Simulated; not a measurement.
Total energies of Ge(OAc)2 (C4H6GeO4) from the program at PBE-D4/def2-TZVP, gas phase (1 Eh = 27.2114 eV = 2625.5 kJ/mol). The reference geometry is relaxed at PBE-D4/def2-SVP.

```csv
atom,x (Å),y (Å),z (Å)
Ge1,-1.630,-1.096,-0.018
O2,0.087,-2.007,1.113
C3,0.746,-1.823,0.052
C4,2.182,-2.243,-0.091
O5,0.160,-1.239,-0.951
H6,2.502,-2.832,0.786
H7,2.815,-1.337,-0.183
H8,2.313,-2.825,-1.025
O9,-1.810,0.851,-1.132
C10,-1.407,1.380,-0.060
C11,-1.255,2.866,0.102
O12,-1.103,0.606,0.941
H13,-1.674,3.395,-0.772
H14,-0.177,3.108,0.201
H15,-1.749,3.196,1.037
```

```csv
state,geometry,energy (Eh)
charge 0 singlet,reference,-2533.43610
charge 1 doublet,reference,-2533.10773
free Ge atom (triplet),–,-2076.60177
free O atom (triplet),–,-75.00967
free C atom (triplet),–,-37.79597
free H atom (doublet),–,-0.49962
```

(1) Work out the vertical ionisation energy to the doublet.

(2) What is the binding energy per atom against free atoms?

(1) E(charge 1 doublet) − E(charge 0 singlet) = -2533.10773 − (-2533.43610) = 0.32837 Eh = 8.94 eV. For comparison, −ε of the highest occupied level is 6.18 eV at this level, 2.76 eV less.

(2) Atoms: 1 × (-2076.60177) + 4 × (-75.00967) + 4 × (-37.79597) + 6 × (-0.49962) = -2530.82205 Eh. Binding: -2530.82205 − (-2533.43610) = 2.61405 Eh = 71.13 eV, or 4.74 eV for each of 15 atoms (no zero-point energy, no counterpoise term).

Of two timed runs behind this (PBE-D4/def2-TZVP single point; inputs of 15 atoms), the shorter needed 9.5 s of wall time and the longer 14 s, on 4 threads of Arm Neoverse V1. Launch command: `dft run in.yaml --threads 4 --pin off --events-out ev --progress --plain --max-ram 4787MiB`. The hosts were shared, and the program was a development build.
